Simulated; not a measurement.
Basis sets compared for Ta(NSiMe3)(OH)3 (C3H12NO3SiTa). Total charge 0; singlet. Geometry PBE0-D4/def2-SVP. The program on 4 threads of Arm Neoverse V1 on a shared host; times are rough, and most runs start from earlier orbitals.

Cartesian coordinates in Å:
```
Ta 0.685 2.286 0.925
N 0.200 0.693 0.290
Si -0.261 -0.861 -0.345
C 1.234 -2.002 -0.322
C -0.873 -0.647 -2.111
C -1.632 -1.584 0.722
H 1.622 -2.116 0.703
H 0.981 -3.005 -0.702
H 2.046 -1.598 -0.947
H -1.156 -1.613 -2.559
H -1.755 0.012 -2.143
H -0.091 -0.195 -2.742
H -1.290 -1.724 1.759
H -2.506 -0.914 0.742
H -1.964 -2.563 0.339
O 2.526 2.579 0.499
H 3.196 2.071 0.038
O 0.436 2.292 2.821
H 0.123 1.647 3.458
O -0.404 3.629 0.109
H -1.115 3.614 -0.535
```

In the def2 sets Ta takes a core potential; there is no spin–orbit coupling.

Binding counts from free atoms (Ta quartet, N quartet, Si triplet, C triplet, H doublet, O triplet) in the same basis, without a counterpoise term.

```csv
level,functions,energy (Eh),HOMO (eV),LUMO (eV),binding per atom (eV),wall time
PBE-D4/def2-SVP,208,-747.7924,-5.98,-0.61,4.36,4.1 s
PBE0-D4/def2-SVP,208,-747.7928,-7.31,0.12,4.26,6.5 s
```

(1) Estimate the rows for PBE-D4/def2-TZVP (with forces), PBE0-D4/def2-TZVP.

Answers

(1) 
| level | functions | energy (Eh) | HOMO (eV) | LUMO (eV) | binding per atom (eV) | wall time |
| --- | --- | --- | --- | --- | --- | --- |
| PBE-D4/def2-TZVP (with forces) | 366 | -748.3859 | -6.08 | -0.84 | 4.36 | 9.1 s |
| PBE0-D4/def2-TZVP | 366 | -748.3817 | -7.35 | -0.12 | 4.25 | 15 s |
